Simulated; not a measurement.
Geometry (Å), basis def2-QZVPP:
```xyz
9

C     -0.09535     1.33112     0.01211
C     -1.15115     0.32888    -0.51642
S     -0.00770    -1.07354     0.23359
C      1.08230     0.36502    -0.12213
H     -0.18230     1.60497     1.08578
H     -0.00474     2.26772    -0.56254
H     -2.06591     0.35398     0.10241
H      1.42920     0.31009    -1.15886
H      1.93212     0.48971     0.55439
```

Output of a run of the program:

```
WARN dft: RAYON_NUM_THREADS=4 ignored (pool sized by the plan → 4); use --threads N
Functional definition: PBE0
integrals: 0.39 GiB planned
1203 factors; their error is unknown
mean field: 3.48 GiB planned
mean field evaluation 1: about -14015.1795 eV, gradient 4.4e1 eV
mean field evaluation 2: about -13997.9475 eV, gradient 8.5e1 eV
mean field evaluation 4: about -14020.0180 eV, gradient 6.6e0 eV
mean field evaluation 8: about -14020.1215 eV, gradient 1.9e-1 eV
mean field evaluation 16: about -14020.1308 eV, gradient 3.9e-4 eV
mean field -14020.13075473 eV, -515.2303020506 hartree, gradient 5.4e-5 eV, S^2 0.000000; 0 other end points of the search recorded, 0 dependent functions left out
reference -14020.13078887 eV, -515.2303033048 hartree; 20, 20 occupied and 371, 371 virtual orbitals, 1203 factors
Total energy: -14020.13078887 eV, -515.2303033048 hartree
```

Task: Write an input that produces this run.

Result: One answer among several that fit: 
```yaml
crystal:
  periodic: [false, false, false]
  atoms:
    - {symbol: C, position_ang: [-0.09534627, 1.33111814, 0.01210732]}
    - {symbol: C, position_ang: [-1.15115099, 0.32887739, -0.51642207]}
    - {symbol: S, position_ang: [-0.00769884, -1.07353584, 0.23359474]}
    - {symbol: C, position_ang: [1.08230038, 0.36502231, -0.12213402]}
    - {symbol: H, position_ang: [-0.18230125, 1.60497330, 1.08577572]}
    - {symbol: H, position_ang: [-0.00473891, 2.26771602, -0.56254106]}
    - {symbol: H, position_ang: [-2.06591090, 0.35397813, 0.10241114]}
    - {symbol: H, position_ang: [1.42919648, 0.31009034, -1.15886004]}
    - {symbol: H, position_ang: [1.93211740, 0.48970859, 0.55439091]}
basis:
  gaussian:
    orbitals: def2-QZVPP.json
hamiltonian:
  xc: {name: PBE0}
total_charge: -1
``` A basis named .json is the Basis Set Exchange file of that set.

Keys are those of the program.
